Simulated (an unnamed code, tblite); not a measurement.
Cost and result up the ladder for `c1ccc(-c2ccc(-c3ccc(-c4ccc(-c5ccc(-c6ccc(-c7ccc(-c8ccc(-c9ccc(-c%10cccnc%10)nc9)nc8)nc7)nc6)nc5)nc4)nc3)nc2)nc1` (92 atoms). The state is a singlet with charge 0. Geometry: PBE-D4/def2-SVP.

```xyz
92

C    10.829  -13.202  -11.015
C    10.970  -13.248   -9.621
C    10.206  -12.383   -8.831
C     9.313  -11.483   -9.459
C     8.470  -10.535   -8.689
C     8.551  -10.368   -7.292
C     7.713   -9.454   -6.650
C     6.791   -8.704   -7.415
C     5.863   -7.720   -6.812
C     4.884   -7.089   -7.610
C     4.002   -6.178   -7.034
C     4.097   -5.899   -5.650
C     3.179   -4.964   -4.962
C     2.023   -4.424   -5.564
C     1.206   -3.556   -4.840
C     1.547   -3.230   -3.507
C     0.722   -2.323   -2.679
C    -0.572   -1.894   -3.041
C    -1.278   -1.032   -2.203
C    -0.684   -0.598   -0.995
C    -1.369    0.327   -0.064
C    -2.727    0.690   -0.180
C    -3.286    1.588    0.730
C    -2.480    2.124    1.760
C    -2.992    3.101    2.748
C    -2.116    3.688    3.687
C    -2.601    4.626    4.596
C    -3.971    4.981    4.564
C    -4.562    5.989    5.474
C    -5.937    6.301    5.393
C    -6.482    7.261    6.241
C    -5.648    7.916    7.178
C    -6.146    8.956    8.107
C    -5.255    9.620    8.977
C    -5.732   10.605    9.841
C    -7.109   10.929    9.833
C    -7.696   11.971   10.712
C    -9.087   12.210   10.690
C    -9.626   13.194   11.522
C    -8.757   13.917   12.358
N    -7.431   13.712   12.395
C    -6.925   12.767   11.592
N    -7.967   10.288    9.008
C    -7.504    9.346    8.187
N    -4.331    7.620    7.260
C    -3.817    6.699    6.445
N    -4.817    4.407    3.679
C    -4.346    3.509    2.815
N    -1.179    1.772    1.881
C    -0.654    0.910    1.012
N     0.558   -1.004   -0.643
C     1.223   -1.831   -1.447
N     2.662   -3.733   -2.929
C     3.437   -4.563   -3.627
N     5.050   -6.481   -4.886
C     5.892   -7.349   -5.447
N     6.707   -8.862   -8.757
C     7.512   -9.735   -9.361
N     9.180  -11.448  -10.804
C     9.913  -12.279  -11.549
H    11.409  -13.863  -11.674
H    11.670  -13.956   -9.149
H    10.300  -12.414   -7.737
H     9.270  -10.945   -6.693
H     7.774   -9.334   -5.560
H     4.851   -7.339   -8.680
H     3.249   -5.680   -7.660
H     1.749   -4.686   -6.596
H     0.312   -3.129   -5.315
H    -1.040   -2.240   -3.975
H    -2.282   -0.693   -2.494
H    -3.359    0.269   -0.975
H    -4.343    1.871    0.633
H    -1.060    3.383    3.670
H    -1.916    5.084    5.323
H    -6.544    5.768    4.648
H    -7.551    7.505    6.171
H    -4.194    9.336    8.948
H    -5.035   11.118   10.518
H    -9.706   11.605   10.011
H   -10.706   13.403   11.529
H    -9.152   14.701   13.030
H    -5.831   12.634   11.650
H    -8.263    8.863    7.547
H    -2.736    6.511    6.569
H    -5.094    3.076    2.128
H     0.408    0.640    1.137
H     2.231   -2.149   -1.132
H     4.336   -4.962   -3.129
H     6.650   -7.777   -4.768
H     7.422   -9.841  -10.454
H     9.768  -12.211  -12.643
```

The unnamed code on 11 threads of AMD EPYC 7R13 on a shared host and a whole NVIDIA H100 80GB HBM3; xTB runs through tblite. Times are rough, summed over both states, and most runs start from the orbitals of an earlier one. PBE0-D4/def2-TZVP serves as the yardstick here, not as an exact answer. The other state is a doublet.

The xTB rows come from tblite. Single mean-field runs in def2-TZVP are fitted with def2-universal-jkfit. HOMO above LUMO, or a gap near zero within one spin, warns that the state may not be the lowest or that an electron is smeared out.

Raw xTB energies of ions are shifted by several eV.

```csv
level,functions,wall time,vertical IE (eV),difference from PBE0-D4/def2-TZVP (eV),remarks
GFN2-xTB,272,–,10.93,4.05,–
GFN1-xTB,304,–,12.14,5.26,–
PBE-D4/def2-TZVP,2052,48 s,6.47,-0.41,gap within one spin near zero (+1 doublet)
PBE0-D4/def2-TZVP (with forces),2052,70 s,6.88,0.00,–
```
